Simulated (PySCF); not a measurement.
The aim was a calculation of C3H8In, charge +1, singlet, at a GFN2-xTB geometry (such geometries of metal compounds can be far from the true shape) (all electrons, no relativity) with HF/3-21G in PySCF.

Input for PySCF:
```python
from pyscf import gto, scf

mol = gto.M(
    atom='''
In   -0.143033    0.167458    0.291107
C    -1.092492    1.897937    1.502291
H    -1.542412    1.448947    2.387020
H    -1.836575    2.364524    0.857818
H    -0.285301    2.583397    1.758303
C     0.830008   -1.667490   -0.883966
C     1.132658   -1.316951   -2.310558
H     0.068411   -2.441781   -0.774025
H     1.718168   -1.879898   -0.285965
H     1.860521   -0.506660   -2.391360
H     0.232269   -1.058763   -2.872453
H     1.572508   -2.196165   -2.790195
''',
    basis='3-21g',
    charge=1,
    spin=0,
    verbose=4,
    unit='Bohr',
)

mf = scf.RHF(mol)
mf.kernel()
mf.analyze()
```

It wrote (shortened):

```
PySCF version 2.14.0

[INPUT] verbose = 4
[INPUT] num. atoms = 12
[INPUT] num. electrons = 74
[INPUT] charge = 1
[INPUT] spin (= nelec alpha-beta = 2S) = 0
[INPUT] symmetry False subgroup None
[INPUT] Mole.unit = Bohr
[INPUT] Symbol           X                Y                Z      unit          X                Y                Z       unit  Magmom
[...]
nuclear repulsion = 584.261141394252
number of shells = 44
number of NR pGTOs = 150
number of NR cGTOs = 74
basis = 3-21g
ecp = {}

******** <class 'pyscf.scf.hf.RHF'> ********
method = RHF
initial guess = minao
damping factor = 0
level_shift factor = 0
DIIS = <class 'pyscf.scf.diis.CDIIS'>
diis_start_cycle = 1
diis_space = 8
diis_damp = 0
SCF conv_tol = 1e-09
SCF conv_tol_grad = None
SCF max_cycles = 50
direct_scf = True
direct_scf_tol = 1e-13
Set gradient conv threshold to 3.16228e-05
Initial guess from minao.
init E= -5831.54653504586
[...]
cycle= 1 E= -5823.72779225836  delta_E= 7.82  |g|= 1.06  |ddm|= 9.63
[...]
cycle= 2 E= -5823.92525120282  delta_E= -0.197  |g|= 0.43  |ddm|= 5.15
[...]
cycle= 3 E= -5823.96149282819  delta_E= -0.0362  |g|= 0.0656  |ddm|= 0.967
[...]
cycle= 4 E= -5823.96506952172  delta_E= -0.00358  |g|= 0.0341  |ddm|= 0.476
[...]
cycle= 5 E= -5823.96655594093  delta_E= -0.00149  |g|= 0.0207  |ddm|= 0.281
[...]
cycle= 6 E= -5823.96761796309  delta_E= -0.00106  |g|= 0.00732  |ddm|= 0.385
[...]
cycle= 7 E= -5823.96775091786  delta_E= -0.000133  |g|= 0.00159  |ddm|= 0.185
[...]
cycle= 8 E= -5823.9677546945  delta_E= -3.78e-06  |g|= 0.000332  |ddm|= 0.0345
[...]
cycle= 9 E= -5823.96775482656  delta_E= -1.32e-07  |g|= 0.000103  |ddm|= 0.00453
[...]
cycle= 10 E= -5823.96775484566  delta_E= -1.91e-08  |g|= 3.88e-05  |ddm|= 0.00176
[...]
cycle= 11 E= -5823.96775484895  delta_E= -3.28e-09  |g|= 1.29e-05  |ddm|= 0.000738
[...]
cycle= 12 E= -5823.96775484923  delta_E= -2.86e-10  |g|= 3.96e-06  |ddm|= 0.000239
[...]
Extra cycle  E= -5823.96775484927  delta_E= -3.46e-11  |g|= 2.39e-06  |ddm|= 4.49e-05
converged SCF energy = -5823.96775484927
**** SCF Summaries ****
Total Energy =                       -5823.967754849265475
Nuclear Repulsion Energy =             584.261141394252149
One-electron Energy =                -9171.426574298195192
Two-electron Energy =                 2763.197678054676999
Two-electron Coulomb Energy =         2938.886114879309389
DFT Exchange-Correlation Energy =     -175.688436824632390
HOMO-LUMO gap [eV] =                     7.334332069565932
**** MO energy ****
[...]
 ** Mulliken pop on meta-lowdin orthogonal AOs  **
 ** Mulliken pop  **
 ** Mulliken atomic charges  **
charge of    0In =      1.55885
charge of    1C =     -1.23346
charge of    2H =      0.28721
charge of    3H =      0.29281
charge of    4H =      0.29278
charge of    5C =     -0.86022
charge of    6C =     -0.87461
charge of    7H =      0.29341
charge of    8H =      0.29350
charge of    9H =      0.29336
charge of   10H =      0.29318
charge of   11H =      0.36318

WARN: System has nonzero charge 1; the dipole moment is origin-dependent.
Location of origin: [0. 0. 0.]

Dipole moment(X, Y, Z, Debye):  0.31177, -0.14767, -0.95735
```

Task: Find the mistake and give the fix.

Result: unit='Bohr' was typed over coordinates in ångström. The run ends without an error, but with the wrong result: -5823.96775 Eh against -5832.10657 Eh for the correct input (8.14 Eh). Signs: nuclear repulsion 584.26 Eh in place of 309.18 Eh. Mend: drop the unit.
```diff
     spin=0,
-    unit='Bohr',
 )
```
